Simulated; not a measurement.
Results of a calculation; reference values are marked as such.
Og I, configuration [Rn] 5f14 6d10 7s2 7p6 (a chosen configuration; the ground configuration is not known). Code: a radial shooting solver on a logarithmic mesh with Libxc functionals. Model: scalar-relativistic Kohn-Sham, PBE, spin-unpolarised, spherical densities, finite nucleus; Fermi nuclear charge, rms radius 6.14 fm (estimated from 0.836 A^(1/3) + 0.57 fm); hard spherical wall at 6 bohr.

Local quantities along the radius. ELF = 1/(1 + alpha^2) is the electron localisation function; alpha = (tau - tau_W)/tau_unif compares the Pauli kinetic energy density with that of the uniform gas; s = |grad rho|/(2 (3 pi^2)^(1/3) rho^(4/3)) is the reduced gradient; -r V(r) is the screened charge that the Kohn-Sham potential presents (atomic units); r v_xc is r times the local exchange-correlation potential (hartree bohr). tau is taken from the large components.

r (bohr),ELF,alpha,s,-r V(r),r v_xc
0.0005778,1.000,0.01036,1.206,117.5,-0.1901
0.0007831,1.000,0.01353,1.062,117.3,-0.2141
0.001061,1.000,0.01834,0.9485,117.0,-0.2432
0.001438,0.999,0.02604,0.8649,116.6,-0.2780
0.001949,0.998,0.03924,0.8099,116.0,-0.3179
0.002621,0.996,0.06287,0.7832,115.4,-0.3599
0.003552,0.988,0.1119,0.7825,114.5,-0.4031
0.004814,0.953,0.2214,0.8044,113.3,-0.4416
0.006524,0.814,0.4782,0.8255,111.8,-0.4713
0.008842,0.504,0.9928,0.7694,110.0,-0.4922
0.01198,0.332,1.419,0.5450,107.5,-0.5172
0.01624,0.464,1.076,0.3204,104.5,-0.6133
0.02201,0.706,0.6459,0.3058,100.8,-0.7599
0.02983,0.745,0.5850,0.4142,96.14,-0.8605
0.04043,0.503,0.9944,0.4815,90.55,-0.8784
0.05435,0.358,1.341,0.2838,84.14,-0.9137
0.07366,0.624,0.7755,0.2087,76.62,-1.146
0.09983,0.637,0.7542,0.3743,68.13,-1.247
0.1353,0.346,1.373,0.3080,58.89,-1.188
0.1834,0.612,0.7966,0.1829,49.42,-1.454
0.2485,0.629,0.7674,0.4305,40.05,-1.495
0.3368,0.298,1.536,0.3509,31.22,-1.267
0.4565,0.629,0.7681,0.2354,23.27,-1.535
0.6186,0.528,0.9446,0.4390,16.28,-1.489
0.8384,0.459,1.087,0.4299,10.87,-1.366
1.136,0.556,0.8930,0.5040,6.933,-1.324
1.528,0.456,1.092,0.6221,4.214,-1.181
2.07,0.517,0.9664,0.6535,2.436,-1.087
2.806,0.665,0.7104,0.8845,1.416,-0.9977
3.803,0.555,0.8961,1.700,0.8076,-0.7444
5.154,0.094,3.108,7.311,0.5144,-0.5134

On this mesh the ELF has minima near r = 0.012, 0.054, 0.14, 0.34, 0.72, 1.8 bohr, which separate the shells, and maxima near 0.026 (0.76), 0.086 (0.69), 0.21 (0.70), 0.53 (0.63), 1.1 (0.56), 2.8 (0.66).

Self-consistent cycle (total energy in hartree, residual of the potential): 1: -54163.10370, 2e+01; 2: -54164.33415, 1e+01; 3: -54158.28874, 1e+00; 4: -54157.12166, 2e-01; 5: -54157.10044, 2e-02; 6: -54157.11059, 2e-03; 7: -54157.11105, 1e-04; 8: -54157.11117, 9e-05; 9: -54157.11114, 5e-06; 10: -54157.11114, 7e-06; 11: -54157.11114, 4e-07; 12: -54157.11114, 2e-08; 13: -54157.11114, 1e-08.

The run behind this took 0.19 s (wall time) on one thread of Intel Xeon Platinum 8375C. The host was shared with other jobs.
